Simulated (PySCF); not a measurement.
All values below come from B3LYP-D3(BJ)/def2-TZVP // r2SCAN-D4/def2-SVP (PySCF 2.14.0). All species are isolated molecules in the gas phase. One relaxed conformer stands for a flexible species; it need not be the lowest. B3LYP has the VWN-RPA correlation part, as in Gaussian. 

Reference species: [Zr(OCH3)4] (neutral, multiplicity 1).

```
Property               Result
-------------------  --------
LUMO                 -0.11 eV
HOMO                 -7.28 eV
coordination number         4
HOMO–LUMO gap         7.17 eV
```

Changed species: [Zr(OCH3)(Br)3] (3 of 4 OCH3 replaced by Br; the reference has 0 of 4 OCH3 replaced by Br).

Problem. What does the change do to the LUMO, HOMO, coordination number and HOMO–LUMO gap?

Solution. the LUMO falls by 2.22 eV, to -2.33 eV; the HOMO drops by 0.94 eV, to -8.22 eV; the coordination number stays essentially unchanged; the HOMO–LUMO gap drops by 1.29 eV, to 5.88 eV.
